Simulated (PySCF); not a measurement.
Hf(C5H4Et)Cl3, C7H9Cl3Hf (singlet state).
Geometry (PBE0-D3(BJ)/def2-SVP, Å), atoms numbered from 1 in this order:
```
atom  x, y, z in Å
Hf1   -0.298   -1.000   -1.867
C2     0.051    0.205    0.288
C3     0.635    1.585    0.291
C4     0.806    2.139    1.703
C5     0.772   -1.017    0.379
C6    -0.151   -2.091    0.359
C7    -1.455   -1.542    0.266
C8    -1.330   -0.133    0.225
H9     1.610    1.566   -0.224
H10   -0.013    2.251   -0.301
H11    1.481    1.508    2.299
H12   -0.160    2.188    2.229
H13    1.229    3.155    1.675
H14    1.856   -1.105    0.431
H15    0.095   -3.152    0.388
H16   -2.385   -2.107    0.210
H17   -2.149    0.581    0.135
Cl18   1.923   -0.999   -2.668
Cl19  -1.322    0.865   -2.886
Cl20  -1.333   -2.884   -2.831
```

Computed at PBE0/pcSseg-1 (def2-TZVP on Hf) (PySCF, non-relativistic but for the core potentials past Kr), with Q(35Cl) = −0.0817 b: Cl18, 35Cl (I = 3/2): χzz = -13.48 MHz, η = 0.449; Cl20, 35Cl (I = 3/2): χzz = -12.94 MHz, η = 0.485.

**Question.** Where would the pure quadrupole (NQR) lines of 35Cl at Cl18 fall for the rigid, isolated species?

**Answer.** From ν = (|χ|/2)√(1 + η²/3): ν = 6.960 MHz (chlorine bonded to Hf). For 37Cl the ratio of quadrupole moments, 0.7881, gives 5.485 MHz.

**Question.** Find the zero-field quadrupole resonance frequencies of 35Cl at Cl20.

**Answer.** From ν = (|χ|/2)√(1 + η²/3): ν = 6.720 MHz (chlorine bonded to Hf). For 37Cl the ratio of quadrupole moments, 0.7881, gives 5.296 MHz.

In a crystal, neighbours and librations shift these lines. Atoms past krypton carry effective core potentials; spin–orbit coupling is left out. A larger basis could move these couplings by a tenth or more.

The PBE0/pcSseg-1 Hf:def2-TZVP NMR shielding run behind this (20 atoms in its input) needed 2.8 min of wall time on one thread of AMD EPYC, with a peak memory of 1.7 GiB. The host was shared with other jobs.
